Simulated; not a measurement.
One change: `[OH][Ga]([F])[CH2][SiH3]` becomes `O[CH2][Ga]([OH])[F]`.

PBE0-D4/def2-TZVP geometries, multiplicity 1. Each molecule was computed in one conformer, which needn't be the lowest.

Scalar relativity is left out up to krypton.

```tsv
property	`[OH][Ga]([F])[CH2][SiH3]`
HOMO energy (B3LYP/def2-TZVPP) / eV	-8.51
LUMO energy (ωB97M-V/def2-TZVPP) / eV	0.92
HOMO–LUMO gap (B3LYP/def2-TZVPP) / eV	7.43
LUMO energy (PBE0/def2-TZVPP) / eV	-0.75
HOMO–LUMO gap (PBE/def2-TZVPP) / eV	5.72
size of the dipole moment (B3LYP/def2-TZVPP) / D	3.77
```

Problem. What does the change do to each property? (Best estimate.)

Solution. The program gave:
| property | `O[CH2][Ga]([OH])[F]` | shift |
| --- | --- | --- |
| HOMO energy (B3LYP/def2-TZVPP) / eV | -7.54 | 0.97 |
| LUMO energy (ωB97M-V/def2-TZVPP) / eV | 0.98 | 0.06 |
| HOMO–LUMO gap (B3LYP/def2-TZVPP) / eV | 6.45 | -0.98 |
| LUMO energy (PBE0/def2-TZVPP) / eV | -0.72 | 0.03 |
| HOMO–LUMO gap (PBE/def2-TZVPP) / eV | 4.65 | -1.07 |
| size of the dipole moment (B3LYP/def2-TZVPP) / D | 3.35 | -0.42 |

Dipoles are sizes alone; their direction can turn.

B3LYP here is the variant with VWN-RPA as its local correlation; programs differ in this.

Positive LUMOs are unbound, so they and the gaps depend on the basis.

Wall-clock times of runs on species here (9 to 11 atoms): PBE0-D4/def2-TZVPP single point (2 runs), 2.5 to 3.9 s each; wB97M-V/def2-TZVPP single point (2 runs), 9.5 to 15 s each; PBE0-D4/def2-TZVP relaxation (2 runs), 27 to 94 s each. They ran on 4 threads of Arm Neoverse V2. The hosts were shared, and the program was a development build.
